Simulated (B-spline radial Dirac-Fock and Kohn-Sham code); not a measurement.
## Dipole and non-dipole photoemission parameters of Md²⁺ 5f5/2

System: mendelevium as Md²⁺ in the configuration [Rn] 5f13; threshold 28.28 eV (orbital energy of the model). Calculated with a radial finite-basis atomic code, using Dirac-Hartree-Slater photoionisation with a Latter tail; cross sections with all multipoles, angular parameters from the dipole term and its interference with E2.

```
hν (eV)  σ (kb)       β       γ       δ
     60    7010   0.449   0.003   0.008
   70.8    8640   0.358   0.000   0.009
     80    9490   0.329  -0.001   0.009
   80.1    9490   0.329  -0.001   0.009
   91.4    9670   0.331  -0.003   0.009
   95.5    9520   0.339  -0.003   0.009
    150    3450   0.647  -0.022   0.005
    152    3240   0.664  -0.024   0.005
    280    37.8  -0.473  -0.682   0.202
    300    52.1  -0.999  -0.306   0.144
    330    85.3  -0.766  -0.057   0.078
    400     151  -0.192   0.054   0.024
    487     182   0.169   0.054   0.004
    633     170   0.488   0.018  -0.004
    665       ?       ?       ?       ?
    723     151   0.613  -0.001  -0.003
    800     134   0.696  -0.014  -0.001
    822     129   0.716  -0.017   0.000
   1330    54.7   0.991  -0.011   0.025
   2000    20.9   1.108   0.108   0.056
   2090    18.6   1.115   0.128   0.059
   2810    8.25   1.138   0.299   0.088
   3920    3.03   1.119   0.559   0.129
   4000    2.84   1.117   0.576   0.132
   4280    2.29   1.108   0.637   0.141
   5960   0.761   1.047   0.966   0.198
   6510   0.560   1.027   1.062   0.216
   7880   0.283   0.977   1.274   0.260
   8220   0.243   0.966   1.321   0.271
  11900  0.0599   0.854   1.737   0.384
```

Q: Give the values at 665 eV.

A: σ = 164 kb, β = 0.537, γ = 0.011, δ = -0.004.
